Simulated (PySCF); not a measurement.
Isomers of C2H4F2OSi. Method used: PBE0-D3(BJ)/def2-SVP geometry optimisation, gas phase (PySCF). One conformer each; no zero-point energy, no entropy. No frequencies were run at this level. Point groups hold within 0.08 Å.

Question: Rank from lowest to highest electronic energy at this level (kcal/mol).
A. `[CH2:1]=[CH:2][O:3][SiH:4]([F:5])[F:6]` with C1–C2–O3–Si4 165°, C2–O3–Si4–F5 -81°
B. `[O:1]=[CH:2][SiH2:3][CH:4]([F:5])[F:6]` with O1–C2–Si3–C4 -138°, C2–Si3–C4–F5 59°

Answer: A (0.0), B (110.6).

As drawn, the lower has an Si–O bond, an Si–F bond and a C=C bond outside aromatic rings, which the higher lacks; the higher has a C=O bond, two fluorines on one carbon and an Si–C bond, which the lower lacks.

| SMILES | E (Eh) | E rel (kcal/mol) | dipole (D) | point group | A, B, C (MHz) |
| --- | --- | --- | --- | --- | --- |
| C=CO[SiH](F)F | -642.31089 | 0.0 | 0.85 | C1 | 5647, 1719, 1507 |
| O=C[SiH2]C(F)F | -642.13460 | 110.6 | 2.54 | C1 | 4625, 1617, 1560 |

Question: How do the relative energies change in single points at wB97X-D/pcSseg-2 (no added dispersion term) on the same geometries?

Answer: 
```csv
SMILES,PBE0-D3(BJ)/def2-SVP (kcal/mol),wB97X-D/pcSseg-2 (kcal/mol),shift
C=CO[SiH](F)F,0.0,0.0,0.0
O=C[SiH2]C(F)F,110.6,124.3,+13.7
```

Each column counts from its own lowest isomer. The order is unchanged; the largest shift is 13.7 kcal/mol.

Wall times with 10 atoms in the input: PBE0-D3(BJ)/def2-SVP geometry optimisation (2 runs), 28 to 29 s each; wB97X-D/pcSseg-2 NMR shielding (2 runs), 34 to 72 s each. They ran on one thread of Arm Neoverse V1 (where recorded). Each time covers all that its run computed. Some hosts were shared with other jobs, which can slow a run.
